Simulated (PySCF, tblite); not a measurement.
Isomers of [C8H18P]+ (charge +1), one GFN2-xTB conformer each. Single-point energies are computed at PBE0/pcSseg-1 (PySCF, gas phase, no added dispersion term), electronic only.

Task: Rank them by PBE0/pcSseg-1 energy, lowest first (kcal/mol).
A. `[CH3:1][CH2:2][C@@H:3]1[C@@H:4]([CH3:5])[CH2:6][CH2:7][P@H+:8]1[CH3:9]` (charge +1) with C1–C2–C3–C4 -179°, C2–C3–C4–C5 83°, C3–C4–C6–C7 49°, C4–C6–C7–P8 -41°, C6–C7–P8–C9 -101°
B. `[CH3:1][CH2:2][PH+:3]1[CH2:4][CH2:5][CH2:6][CH2:7][CH2:8][CH2:9]1` (charge +1) with C1–C2–P3–C4 175°, C2–P3–C4–C5 -161°, P3–C4–C5–C6 -31°, C4–C5–C6–C7 -53°, C5–C6–C7–C8 106°
C. `[CH3:1][CH2:2][P@H+:3]1[CH2:4][C@@H:5]([CH:6]([CH3:7])[CH3:8])[CH2:9]1` (charge +1) with C1–C2–P3–C4 -171°, C4–C5–C6–C7 174°, C2–P3–C4–C5 136°, P3–C4–C5–C6 -140°, C4–C5–C9–P3 18°, C2–P3–C9–C5 -137°
D. `[CH3:1][C@@H:2]1[CH2:3][CH2:4][P@@H+:5]([CH3:6])[CH2:7][C@@H:8]1[CH3:9]` (charge +1) with C1–C2–C3–C4 169°, C2–C3–C4–P5 56°, C3–C4–P5–C6 -170°, C4–P5–C7–C8 48°
E. `[CH2:1]=[CH:2][P@H+:3]([CH2:4][CH2:5][CH3:6])[CH:7]([CH3:8])[CH3:9]` (charge +1) with C1–C2–P3–C4 -126°, C2–P3–C4–C5 48°, P3–C4–C5–C6 57°, C2–P3–C7–C8 -58°
F. `[CH3:1][CH2:2][C@@H:3]([CH3:4])[P@H+:5]1[CH2:6][C@H:7]([CH3:8])[CH2:9]1` (charge +1) with C1–C2–C3–C4 -172°, C2–C3–P5–C6 85°, C3–P5–C6–C7 131°, P5–C6–C7–C8 100°, C6–C7–C9–P5 17°, C3–P5–C9–C7 -139°

Result: D (0.0), A (3.0), B (5.6), C (22.5), F (24.6), E (27.0).

Neighbours under 5.0 kcal/mol apart (C[C@@H]1CC[P@@H+](C)C[C@@H]1C and CC[C@@H]1[C@@H](C)CC[P@H+]1C; CC[C@@H]1[C@@H](C)CC[P@H+]1C and CC[PH+]1CCCCCC1; CC[P@H+]1C[C@@H](C(C)C)C1 and CC[C@@H](C)[P@H+]1C[C@H](C)C1; CC[C@@H](C)[P@H+]1C[C@H](C)C1 and C=C[P@H+](CCC)C(C)C) can change places with a better method, another conformer or zero-point energy. GFN2-xTB itself gives, in the same order: 0.0, 1.5, 5.8, 23.3, 20.4, 32.6. Both levels put the same isomer lowest; measured from each level's own lowest isomer, the values differ by up to 5.6 kcal/mol (C=C[P@H+](CCC)C(C)C: 32.6 against 27.0).

Task: Which frontier levels and rotational constants go with these structures?

Result: 
```tsv
SMILES	HOMO (eV, PBE0/pcSseg-1)	LUMO (eV)	A, B, C (MHz)
C[C@@H]1CC[P@@H+](C)C[C@@H]1C	-12.68	-3.64	2360, 967.5, 806.7
CC[C@@H]1[C@@H](C)CC[P@H+]1C	-13.05	-3.87	1453, 1326, 812.1
CC[PH+]1CCCCCC1	-12.94	-3.63	2260, 938.6, 732.2
CC[P@H+]1C[C@@H](C(C)C)C1	-12.65	-4.49	3278, 628.6, 571.8
CC[C@@H](C)[P@H+]1C[C@H](C)C1	-13.06	-4.46	2383, 847.6, 685.5
C=C[P@H+](CCC)C(C)C	-12.69	-5.24	1714, 959.5, 695.8
```

Task: What happens when harmonic zero-point energies from GFN2-xTB frequencies are added?

Result: 
```tsv
SMILES	ZPE (kcal/mol)	electronic (kcal/mol)	with ZPE (kcal/mol)
C[C@@H]1CC[P@@H+](C)C[C@@H]1C	150.9	0.0	0.0
CC[C@@H]1[C@@H](C)CC[P@H+]1C	150.6	3.0	2.7
CC[PH+]1CCCCCC1	151.7	5.6	6.4
CC[P@H+]1C[C@@H](C(C)C)C1	150.1	22.5	21.7
CC[C@@H](C)[P@H+]1C[C@H](C)C1	150.1	24.6	23.8
C=C[P@H+](CCC)C(C)C	148.5	27.0	24.6
```

The zero-point energies span 3.2 kcal/mol. The order is unchanged.

Task: As an exercise, what shares would exp(−E/RT) give at 298.15 K from these electronic energies alone (no entropy, no degeneracies)?

Result: RT = 0.592 kcal/mol: C[C@@H]1CC[P@@H+](C)C[C@@H]1C 99.4 %, CC[C@@H]1[C@@H](C)CC[P@H+]1C 0.6 %, CC[PH+]1CCCCCC1 under 0.1 %, CC[P@H+]1C[C@@H](C(C)C)C1 under 0.1 %, CC[C@@H](C)[P@H+]1C[C@H](C)C1 under 0.1 %, C=C[P@H+](CCC)C(C)C under 0.1 %.

Wall time of the runs with 27 atoms in the input, where recorded: PBE0/pcSseg-1 NMR shielding in PySCF (6 runs), 35 s to 3.4 min each. They ran on one thread of AMD EPYC 9R45 or Arm Neoverse V1 (where recorded). The times give a sense of scale. Some hosts were shared with other jobs.
